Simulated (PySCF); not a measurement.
Geometry (Å), atoms numbered from 1 in this order:
```xyz
30

Ga   -0.0038   -0.0064   -0.0018
N    -0.0027   -0.0053    2.3264
C     0.6402    1.2240    2.7576
C    -1.3881   -0.0608    2.7606
C     0.7379   -1.1759    2.7645
H     0.6823    1.3029    3.8624
H     0.0871    2.0863    2.3589
H     1.6642    1.2619    2.3591
H    -1.9335    0.8049    2.3588
H    -1.8588   -0.9731    2.3678
H    -1.4745   -0.0583    3.8656
H     0.2597   -2.0830    2.3679
H     1.7629   -1.1303    2.3701
H     0.7810   -1.2473    3.8697
N     0.0082    0.0011   -2.3307
C     0.7658    1.1647   -2.7574
C     0.6384   -1.2334   -2.7655
C    -1.3741    0.0763   -2.7707
H     0.8155    1.2430   -3.8619
H     1.7882    1.1035   -2.3583
H     0.2970    2.0750   -2.3570
H     1.6593   -1.2871   -2.3611
H     0.0721   -2.0916   -2.3765
H     0.6862   -1.3058   -3.8705
H    -1.9339   -0.7818   -2.3722
H    -1.8340    0.9948   -2.3796
H    -1.4560    0.0758   -3.8761
H     1.5928   -0.0183    0.0014
H    -0.7931    1.3815   -0.0028
H    -0.8159   -1.3807   -0.0060
```

Geometry: PBE0-D3(BJ)/def2-SVP; GIAO shifts from PySCF 2.14, gas phase, non-relativistic, averaged over equivalent atoms.

At PBE0/pcSseg-1 (pcSseg-2 on Ga) (304 basis functions):
```tsv
atoms	δ (ppm)
Ga1	291.9
N2/N15	43.5
C3/C4/C5/C16/C17/C18	46.4
H28/H29/H30	3.89
H6/H7/H8/H9/H10/H11/H12/H13/H14/H19/H20/H21/H22/H23/H24/H25/H26/H27	2.10
```

References, each an isolated molecule treated in the same way: [Ga(H2O)6]3+ for 71Ga (σref 1817.03); NH3 for 15N (σref 265.67); 13C (σref 184.41), 1H (σref 31.27) vs TMS.

Predict the values at B3LYP/pcSseg-1 (pcSseg-2 on Ga) on the same geometry.

Results:


| atoms | δ at B3LYP/pcSseg-1 (pcSseg-2 on Ga) | change |
| --- | --- | --- |
| Ga1 | 298.9 | +7.0 |
| N2/N15 | 49.2 | +5.7 |
| C3/C4/C5/C16/C17/C18 | 47.1 | +0.7 |
| H28/H29/H30 | 3.84 | -0.05 |
| H6/H7/H8/H9/H10/H11/H12/H13/H14/H19/H20/H21/H22/H23/H24/H25/H26/H27 | 2.11 | +0.01 |

Chemical shifts δ = σref − σ; 71Ga (σref 1798.95) against [Ga(H2O)6]3+; 15N (σref 263.54) vs NH3; 13C (σref 179.24), 1H (σref 31.38) vs TMS, all at this level.

The largest change is at Ga1 (Ga bonded to 2 N, 3 H). Cost: 304 basis functions.

Relativistic effects, spin–orbit coupling among them, are left out; they matter for Ga and for the light atoms bonded to it. Experimental scales use liquid or dissolved standards, which lie at an offset from isolated NH3 (liquid NH3: subtract about 20 ppm).

Wall time of the runs with 30 atoms in the input: B3LYP/pcSseg-1 Ga:pcSseg-2 NMR shielding, 48 s; PBE0/pcSseg-1 Ga:pcSseg-2 NMR shielding, 56 s. They ran on 2 threads of Intel Xeon 6975P-C. This isn't a like-for-like benchmark. The hosts were shared with other jobs, which can slow a run.
